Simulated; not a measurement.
Molecule: H4O2, net charge 1, doublet state. It need not be the lowest isomer of its formula. 
Coordinates optimised at B3LYP-D3(BJ)/def2-TZVP:
```xyz
6

O     -1.1516    -0.0702     0.1397
H     -0.0897    -0.0508    -0.0059
H     -1.4965     0.6298     0.7235
H     -1.5405    -0.9373     0.3526
O      1.3123     0.1595    -0.1707
H      1.8413    -0.3556    -0.8223
```
Charge +1, spin multiplicity 2.

Basis-set convergence of Hartree-Fock and MP2 correlation energies (hartree) with the program. Correlated levels leave the core frozen unless marked. UHF or UKS for open shells. No spin-orbit coupling. Non-relativistic.

```
basis    functions       E(HF)  E(corr, MP2)
-------  ---------  ----------  ------------
cc-pVDZ         48  -151.73689      -0.36104
cc-pVTZ        116         [?]           [?]
```

### Question
Complete the blanks.

### Answer

- cc-pVTZ, E(HF): -151.78752
- cc-pVTZ, E(corr, MP2): -0.46525
